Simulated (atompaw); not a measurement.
lead (Pb): PAW (atompaw) pseudisation with LDA (PW92), scalar-relativistic reference atom.

```json
{
  "Element": "lead",
  "Generator": "atompaw 4.2.0.5",
  "Type": "PAW",
  "Functional": "LDA (PW92)",
  "Relativity": "scalar-relativistic",
  "Frozen core": "[Xe] 4f14 5d10",
  "Valence charge": "4",
  "Reference configuration": "6s2 6p0 (charge +2)",
  "Partial waves": "6s (bound): rc 1.50 bohr; 6s channel at -0.5 Ry: rc 2.60 bohr; 6p (bound, empty): rc 2.60 bohr; 6p channel at -0.3 Ry: rc 2.60 bohr",
  "Local potential": "troulliermartins scheme with l = 2 at 0 Ry, radius 2.20 bohr",
  "Core correction": "smooth core density matched at 2.30 bohr",
  "Augmentation charge": "sinc compensation charge, radius 2.25 bohr; PAW radius 2.60 bohr; waves and projectors: custom rrkj vanderbiltortho"
}
```

Q: Does the generator finish with these settings?

A: No. atompaw 4.2.0.5 stopped with "atompaw: The overlap operator has at least one negative eigenvalue!": the overlap operator built from these waves and projectors is not positive definite.

The atompaw run behind this lasted 9.4 s of wall time on one thread (processor not recorded).
